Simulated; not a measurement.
Species: Os+. Configuration: [Xe] 4f14 5d4 6s1 6p2 (not the ground configuration).

Calculated with a radial shooting solver on a logarithmic mesh with Libxc functionals: scalar-relativistic Kohn-Sham, r2SCAN, spin-polarised, spherical densities, finite nucleus; open shells are filled with parallel spins first (spin-orbit coupling, left out, can overturn this in heavy ions); meta-GGA in the generalised Kohn-Sham scheme; Fermi nuclear charge, rms radius 5.4126 fm.

Energy parts (eV):
| part | energy |
|---|---|
| total | -469446.96 |
| kinetic | 520150.70 |
| electron-nucleus | -1162068.70 |
| Hartree | 181676.79 |
| exchange-correlation | -9205.74 |

Orbitals (lengths in bohr, moments of r in powers of bohr; r(90%) holds 90 % of the orbital's charge):
| orbital | occ. | eigenvalue (eV) | <1/r> | r(90%) | <r^2> |
|---|---|---|---|---|---|
| 1s up | 1 | -73959.64 | 90.42 | 0.0323 | 0.0004336 |
| 1s down | 1 | -73959.60 | 90.42 | 0.0323 | 0.0004336 |
| 2s up | 1 | -12922.56 | 21.19 | 0.116 | 0.006641 |
| 2s down | 1 | -12922.15 | 21.19 | 0.116 | 0.006641 |
| 2p up | 3 | -11253.22 | 19.05 | 0.110 | 0.005534 |
| 2p down | 3 | -11252.88 | 19.05 | 0.110 | 0.005533 |
| 3s up | 1 | -3030.958 | 7.862 | 0.284 | 0.04291 |
| 3s down | 1 | -3030.901 | 7.862 | 0.284 | 0.04291 |
| 3p up | 3 | -2538.536 | 7.220 | 0.291 | 0.04383 |
| 3p down | 3 | -2538.441 | 7.220 | 0.291 | 0.04383 |
| 3d up | 5 | -1987.171 | 6.802 | 0.273 | 0.03639 |
| 3d down | 5 | -1986.916 | 6.802 | 0.273 | 0.03639 |
| 4s up | 1 | -659.5228 | 3.342 | 0.619 | 0.2104 |
| 4s down | 1 | -659.1427 | 3.341 | 0.619 | 0.2105 |
| 4p up | 3 | -497.2860 | 3.032 | 0.666 | 0.2397 |
| 4p down | 3 | -496.9450 | 3.031 | 0.666 | 0.2397 |
| 4d up | 5 | -294.7881 | 2.705 | 0.731 | 0.2769 |
| 4d down | 5 | -294.3731 | 2.705 | 0.731 | 0.2765 |
| 5s up | 1 | -111.8831 | 1.330 | 1.44 | 1.139 |
| 5s down | 1 | -109.1604 | 1.343 | 1.43 | 1.119 |
| 5p up | 3 | -70.4049 | 1.133 | 1.69 | 1.524 |
| 4f up | 7 | -70.2608 | 2.238 | 0.910 | 0.3831 |
| 4f down | 7 | -69.5600 | 2.247 | 0.900 | 0.3756 |
| 5p down | 3 | -66.8649 | 1.151 | 1.66 | 1.477 |
| 5d up | 4 | -22.7890 | 0.8006 | 2.48 | 3.063 |
| 6s up | 1 | -18.7339 | 0.5005 | 3.69 | 7.327 |
| 5d down | 0 | -17.5347 | 0.8274 | 2.42 | 2.924 |
| 6p up | 2 | -10.7335 | 0.3962 | 4.64 | 11.48 |

The highest occupied level is 6p up at -10.734 eV. The configuration is held as typed, so some empty levels lie below it. The density falls to 0.001 e/bohr^3 at r = 4.68 bohr. The spin density at the nucleus is 132.3 e/bohr^3 (1s 0.2, 2s -2.9, 3s 1.6, 4s 5.9, 5s -26.6, 6s 154.0).

Run on one thread of a shared host, so times are rough (Intel(R) Xeon(R) Platinum 8375C CPU @ 2.90GHz): 0.3 s of CPU time, 0.3 s wall, 12 iterations on 2398 mesh points.
